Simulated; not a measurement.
All-electron atom: Au2+ in [Xe] 4f14 5d9.

Method: Dirac Kohn-Sham, LDA (Slater exchange, Perdew-Wang correlation), spin-unpolarised, spherical densities, point nucleus; open shells fill j = l - 1/2 first; computed with a radial shooting solver on a logarithmic mesh with Libxc functionals.

Energy parts (hartree):
part                       energy
total                 -19036.4123
kinetic                21872.9168
electron-nucleus      -47906.4826
Hartree                 7351.3256
exchange-correlation    -354.1721

Orbitals (lengths in bohr, moments of r in powers of bohr; <r^-3> diverges for s and p1/2; r(max) is where P^2 peaks):
[
 {"orbital": "1s1/2", "occ.": "2", "eigenvalue (hartree)": "-2962.492", "r(max)": "0.01042", "<r^-3>": "-", "<1/r>": "95.76", "<r^2>": "0.0003935"},
 {"orbital": "2s1/2", "occ.": "2", "eigenvalue (hartree)": "-522.9848", "r(max)": "0.06041", "<r^-3>": "-", "<1/r>": "23.53", "<r^2>": "0.005942"},
 {"orbital": "2p1/2", "occ.": "2", "eigenvalue (hartree)": "-501.6351", "r(max)": "0.04447", "<r^-3>": "-", "<1/r>": "23.48", "<r^2>": "0.004204"},
 {"orbital": "2p3/2", "occ.": "4", "eigenvalue (hartree)": "-434.2388", "r(max)": "0.05185", "<r^-3>": "20500", "<1/r>": "19.13", "<r^2>": "0.005392"},
 {"orbital": "3s1/2", "occ.": "2", "eigenvalue (hartree)": "-124.0199", "r(max)": "0.1700", "<r^-3>": "-", "<1/r>": "8.632", "<r^2>": "0.03862"},
 {"orbital": "3p1/2", "occ.": "2", "eigenvalue (hartree)": "-114.4120", "r(max)": "0.1586", "<r^-3>": "-", "<1/r>": "8.546", "<r^2>": "0.03520"},
 {"orbital": "3p3/2", "occ.": "4", "eigenvalue (hartree)": "-99.54288", "r(max)": "0.1737", "<r^-3>": "4762", "<1/r>": "7.411", "<r^2>": "0.04163"},
 {"orbital": "3d3/2", "occ.": "4", "eigenvalue (hartree)": "-83.55820", "r(max)": "0.1351", "<r^-3>": "832.3", "<1/r>": "7.312", "<r^2>": "0.03192"},
 {"orbital": "3d5/2", "occ.": "6", "eigenvalue (hartree)": "-80.36042", "r(max)": "0.1393", "<r^-3>": "690.3", "<1/r>": "7.054", "<r^2>": "0.03366"},
 {"orbital": "4s1/2", "occ.": "2", "eigenvalue (hartree)": "-27.51546", "r(max)": "0.3833", "<r^-3>": "-", "<1/r>": "3.655", "<r^2>": "0.1873"},
 {"orbital": "4p1/2", "occ.": "2", "eigenvalue (hartree)": "-23.42092", "r(max)": "0.3814", "<r^-3>": "-", "<1/r>": "3.546", "<r^2>": "0.1911"},
 {"orbital": "4p3/2", "occ.": "4", "eigenvalue (hartree)": "-19.84585", "r(max)": "0.4125", "<r^-3>": "1147", "<1/r>": "3.150", "<r^2>": "0.2240"},
 {"orbital": "4d3/2", "occ.": "4", "eigenvalue (hartree)": "-13.13924", "r(max)": "0.4052", "<r^-3>": "179.8", "<1/r>": "2.948", "<r^2>": "0.2365"},
 {"orbital": "4d5/2", "occ.": "6", "eigenvalue (hartree)": "-12.47352", "r(max)": "0.4148", "<r^-3>": "145.7", "<1/r>": "2.856", "<r^2>": "0.2482"},
 {"orbital": "5s1/2", "occ.": "2", "eigenvalue (hartree)": "-4.77974", "r(max)": "0.8478", "<r^-3>": "-", "<1/r>": "1.483", "<r^2>": "0.9621"},
 {"orbital": "4f5/2", "occ.": "6", "eigenvalue (hartree)": "-3.86260", "r(max)": "0.3726", "<r^-3>": "30.30", "<1/r>": "2.481", "<r^2>": "0.2973"},
 {"orbital": "4f7/2", "occ.": "8", "eigenvalue (hartree)": "-3.72236", "r(max)": "0.3773", "<r^-3>": "28.78", "<1/r>": "2.446", "<r^2>": "0.3059"},
 {"orbital": "5p1/2", "occ.": "2", "eigenvalue (hartree)": "-3.44499", "r(max)": "0.8954", "<r^-3>": "-", "<1/r>": "1.356", "<r^2>": "1.130"},
 {"orbital": "5p3/2", "occ.": "4", "eigenvalue (hartree)": "-2.82868", "r(max)": "0.9759", "<r^-3>": "193.9", "<1/r>": "1.210", "<r^2>": "1.364"},
 {"orbital": "5d3/2", "occ.": "4", "eigenvalue (hartree)": "-1.05130", "r(max)": "1.181", "<r^-3>": "17.60", "<1/r>": "0.8943", "<r^2>": "2.522"},
 {"orbital": "5d5/2", "occ.": "5", "eigenvalue (hartree)": "-0.98824", "r(max)": "1.219", "<r^-3>": "13.75", "<1/r>": "0.8595", "<r^2>": "2.716"},
 {"orbital": "6s1/2", "occ.": "0", "eigenvalue (hartree)": "-0.85038", "r(max)": "2.133", "<r^-3>": "-", "<1/r>": "0.5277", "<r^2>": "6.529"},
 {"orbital": "6p1/2", "occ.": "0", "eigenvalue (hartree)": "-0.58934", "r(max)": "2.501", "<r^-3>": "-", "<1/r>": "0.4395", "<r^2>": "9.258"},
 {"orbital": "6p3/2", "occ.": "0", "eigenvalue (hartree)": "-0.52763", "r(max)": "2.742", "<r^-3>": "19.78", "<1/r>": "0.4011", "<r^2>": "10.97"},
 {"orbital": "6d3/2", "occ.": "0", "eigenvalue (hartree)": "-0.25422", "r(max)": "4.247", "<r^-3>": "1.499", "<1/r>": "0.2600", "<r^2>": "27.01"},
 {"orbital": "6d5/2", "occ.": "0", "eigenvalue (hartree)": "-0.24870", "r(max)": "4.360", "<r^-3>": "1.244", "<1/r>": "0.2549", "<r^2>": "28.27"},
 {"orbital": "5f5/2", "occ.": "0", "eigenvalue (hartree)": "-0.14711", "r(max)": "5.641", "<r^-3>": "0.02876", "<1/r>": "0.1794", "<r^2>": "51.64"},
 {"orbital": "5f7/2", "occ.": "0", "eigenvalue (hartree)": "-0.14702", "r(max)": "5.650", "<r^-3>": "0.02827", "<1/r>": "0.1790", "<r^2>": "51.77"}
]

The highest occupied level is 5d5/2 at -26.891 eV. The density falls to 0.001 e/bohr^3 at r = 3.51 bohr.

Run on one thread of a shared host, so times are rough (Arm Neoverse V2): 0.19 s of CPU time, 0.19 s wall, 15 iterations on 2587 mesh points.
